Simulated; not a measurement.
Program: an electronic-structure code.

input.yaml

```yaml
crystal:
  periodic: [false, false, false]
  atoms:
    - { symbol: O, position_ang: [-2.562541, 0.052655, -1.25355] }
    - { symbol: C, position_ang: [-1.470743, 0.481843, -0.954971] }
    - { symbol: S, position_ang: [-1.267634, 2.2411, -0.473192] }
    - { symbol: Si, position_ang: [0.13372, -0.619977, -0.885708] }
    - { symbol: Ge, position_ang: [0.921772, -0.606214, 1.37649] }
    - { symbol: H, position_ang: [0.080956, 2.173223, -0.277647] }
    - { symbol: H, position_ang: [1.172694, -0.008878, -1.789174] }
    - { symbol: H, position_ang: [-0.228312, -1.995097, -1.366335] }
    - { symbol: H, position_ang: [-0.246371, -0.927286, 2.341371] }
    - { symbol: H, position_ang: [1.479645, 0.799991, 1.721815] }
    - { symbol: H, position_ang: [-2.412541, 0.152655, -1.25355] }
basis:
  gaussian: { orbitals: def2-SVP }
hamiltonian:
  xc: pbe
  dispersion: d4
neb:
  order_check: false
  images: 7
  f_tol: 0.03
  max_iterations: 8
  initial_path: idpp
  final_atoms:
    - { symbol: O, position_ang: [-1.86775523, 0.92658795, 0.61023173] }
    - { symbol: C, position_ang: [-1.22920132, 0.90942841, -0.42283216] }
    - { symbol: S, position_ang: [-1.73649559, 1.94389724, -1.83659426] }
    - { symbol: Si, position_ang: [0.3351859, -0.23915642, -0.6261051] }
    - { symbol: Ge, position_ang: [0.88167986, -0.96049168, 1.58356796] }
    - { symbol: H, position_ang: [-0.71118342, 1.56794435, -2.65293653] }
    - { symbol: H, position_ang: [1.43515982, 0.53141129, -1.30995396] }
    - { symbol: H, position_ang: [-0.05599084, -1.37901324, -1.530115] }
    - { symbol: H, position_ang: [-0.30602215, -1.75004756, 2.18383184] }
    - { symbol: H, position_ang: [1.1879019, 0.27107793, 2.47126937] }
    - { symbol: H, position_ang: [2.13222106, -1.87873827, 1.55013612] }
```

Run as:

```bash
$ dft run input.yaml --threads 2 --pin off --max-ram 3072MiB --backend cpu --events-out ev --progress --plain --runs-dir out
```

Question: What happens when this is run, and what is wrong with the input?

Answer: The last atom was typed 0.18 Å from the first. The program accepted the input, but its numbers aren't properties of this system. The calculation hadn't finished when its time ran out.

```
WARN: NEB end point (image 0): max|allowed force component| = 2.219e3 eV/Å (the criterion of neb.relax_end_points is 1.000e-2). That is over neb.f_tol: it is no minimum, so the barrier can be far off. Relax it first
NEB end point (image 8): max|allowed force component| = 1.941e-2 eV/Å (the criterion of neb.relax_end_points is 1.000e-2)
NEB iter   1: max|band force component| = 1.111e1 eV/Å  barrier→ = 0.0000 eV  barrier← = 291.6623 eV  Δτ_max = 0.2000 Å  (653 SCF iters)
NEB iter   2: max|band force component| = 4.900e0 eV/Å  barrier→ = 0.0000 eV  barrier← = 291.6623 eV  Δτ_max = 0.2000 Å  (421 SCF iters)
NEB iter   3: max|band force component| = 2.301e0 eV/Å  barrier→ = 0.0000 eV  barrier← = 291.6623 eV  Δτ_max = 0.2000 Å  (331 SCF iters)
Error: SIGTERM received: run cancelled behind 409 evaluations of the mean field
```

Cost: the PBE-D4/def2-SVP path search behind this (11 atoms in its input) was stopped at its time limit after 90 s of wall time on 2 threads of Arm Neoverse V2, with a peak memory of 0.27 GiB. The host was shared, and the program was a development build.
